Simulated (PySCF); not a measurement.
Al2(mu-NH2)2(Me)4 (C₄H₁₆Al₂N₂), SMILES [CH3][Al]([CH3])[NH2].[CH3][Al]([CH3])[NH2] (of the two monomers; the molecule is their bridged dimer), neutral, multiplicity 1. Atoms are numbered in the order given.

```xyz
24

Al     0.0000     0.0000     1.4148
Al     0.0000     0.0000    -1.4148
N     -1.3733     0.0000     0.0000
H     -1.9833    -0.8186     0.0000
H     -1.9833     0.8186     0.0000
C      0.0000     1.7413     2.3311
H      0.8849     1.8705     2.9794
H      0.0000     2.5855     1.6176
H     -0.8849     1.8705     2.9794
C      0.0000    -1.7413     2.3311
H      0.8849    -1.8705     2.9794
H     -0.8849    -1.8705     2.9794
H      0.0000    -2.5855     1.6176
N      1.3733     0.0000     0.0000
H      1.9833    -0.8186     0.0000
H      1.9833     0.8186     0.0000
C      0.0000     1.7413    -2.3311
H      0.8849     1.8705    -2.9794
H     -0.8849     1.8705    -2.9794
H      0.0000     2.5855    -1.6176
C      0.0000    -1.7413    -2.3311
H      0.8849    -1.8705    -2.9794
H      0.0000    -2.5855    -1.6176
H     -0.8849    -1.8705    -2.9794
```

The structure is a stationary point at ωB97X-D3(BJ)/def2-SVP. The isomer is the one that the SMILES or the coordinates give; other isomers of the formula were not compared. The values are those of a single conformer.

These are B3LYP/pcSseg-1 (PySCF) values and carry that method's errors.

GIAO shieldings, no solvent; atoms alike by connectivity are averaged. δ = σ(ref) − σ: ¹⁵N against NH3 (σ = 265.5 ppm); ¹H against TMS (σ = 31.68 ppm); ¹³C against TMS (σ = 181.3 ppm), references at their B3LYP-D3(BJ)/def2-TZVP geometries, non-relativistic.

```
atoms                                                    nucleus  count     δ (ppm)
-------------------------------------------------------  -------  -----  ----------
N3, N14                                                      ¹⁵N      2  (withheld)
H4, H5, H15, H16                                              ¹H      4        0.69
H7, H8, H9, H11, H12, H13, H18, H19, H20, H22, H23, H24       ¹H     12  (withheld)
C6, C10, C17, C21                                            ¹³C      4       -10.1
```

Problem. Complete the blanks. (Estimate from the structure and the level; the computed values follow.)

Solution. 
- N3, N14, δ (ppm): 37.4
- H7, H8, H9, H11, H12, H13, H18, H19, H20, H22, H23, H24, δ (ppm): -0.43
